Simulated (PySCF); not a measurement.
Molecule: SMILES [CH3][AlH2-][O+](C)CF, C$_{3}$H$_{10}$AlFO.

Cartesian coordinates in Å; atom numbers follow the order of the lines, from 1:
```xyz
16

C     2.0451    0.0674   -1.1691
Al    1.2805   -0.7258    0.4722
O    -0.6530   -0.0409    0.3696
C    -1.7915   -0.8723    0.1474
C    -0.8944    1.3299    0.3504
F    -1.2210    1.7284   -0.9009
H     1.2755    0.6234   -1.7339
H     2.4446   -0.6965   -1.8570
H     2.8635    0.7760   -0.9603
H     0.8860   -2.2822    0.4901
H     1.6457   -0.0276    1.8731
H    -2.5219   -0.7194    0.9568
H    -2.2417   -0.6352   -0.8262
H    -1.4279   -1.9056    0.1574
H    -1.7344    1.5698    1.0248
H     0.0367    1.8194    0.6714
```

Geometry PBE0-D3(BJ)/def2-SVP throughout; GIAO in PySCF 2.14.0 with density-fitted response routines, gas phase, one conformer, non-relativistic; equivalent atoms averaged; basis pcSseg-1.

(1) How do the absolute shieldings σ depend on the functional? (a selection of nuclei; ppm; last column core-seconds on shared hosts with different chips, so compare them loosely; the GGAs took longer than the global hybrids here, which isn't the general rule, and the cause wasn't traced)

(2) Which nucleus among those listed moves most, in ppm?

Answers

(1) 
```csv
functional,kind,C5,C4,C1,Al2,O3,F6,H15/H16,H12/H13/H14,H10/H11,core-s
HF,Hartree–Fock,99.6,136.0,202.4,427.7,299.5,391.7,26.69,27.79,27.85,7.2
LDA,LDA,67.9,117.6,194.0,326.7,258.5,343.7,25.25,26.81,25.95,17
PBE,GGA,71.6,118.8,192.8,356.3,255.5,340.8,25.70,27.25,26.66,23
BLYP,GGA,66.2,113.7,188.2,356.6,250.3,339.1,25.85,27.39,26.99,23
BP86,GGA,71.2,118.0,192.2,357.1,256.3,341.8,25.77,27.29,26.75,23
OPBE,GGA,82.2,126.3,197.4,385.3,262.4,345.7,25.79,27.33,26.89,24
KT2,GGA,77.4,122.6,194.6,371.0,256.0,337.3,25.73,27.23,26.60,22
KT3,GGA,79.3,123.2,193.9,390.7,255.5,339.5,25.91,27.42,27.12,22
B97-D,GGA,73.6,118.7,192.0,383.5,257.4,344.3,25.92,27.43,27.19,22
B3LYP,global hybrid,73.6,118.8,192.0,370.2,262.6,353.7,26.03,27.44,27.17,16
PBE0,global hybrid,80.3,124.6,196.8,374.8,269.9,358.2,25.97,27.34,26.94,16
mPW1PW91,global hybrid,79.7,123.6,195.9,375.8,269.4,358.3,26.02,27.40,27.05,16
WP04,global hybrid,66.6,110.7,183.9,394.0,253.2,352.1,26.32,27.70,28.29,15
B97-2,global hybrid,80.9,124.3,196.1,387.9,268.5,357.1,26.07,27.45,27.23,21
BHandHLYP,global hybrid,83.5,125.5,196.3,390.5,277.7,370.5,26.26,27.52,27.43,22
CAM-B3LYP,range-separated hybrid,77.1,122.3,195.3,371.0,271.4,361.3,26.00,27.37,27.13,30
wB97X-D,range-separated hybrid,80.8,124.5,197.0,381.0,273.3,361.7,26.11,27.46,27.17,29
LC-wPBE,range-separated hybrid,84.2,128.8,201.0,379.8,282.9,368.3,26.06,27.41,27.18,38
```

(2) Al2 (aluminium bonded to C, O, 2 H): from 326.7 ppm with LDA to 427.7 ppm with HF. The smallest spread is 0.98 ppm, at H12/H13/H14. Proton shifts span only some 12 ppm, so a few tenths of a ppm matter as much there as several ppm in carbon.
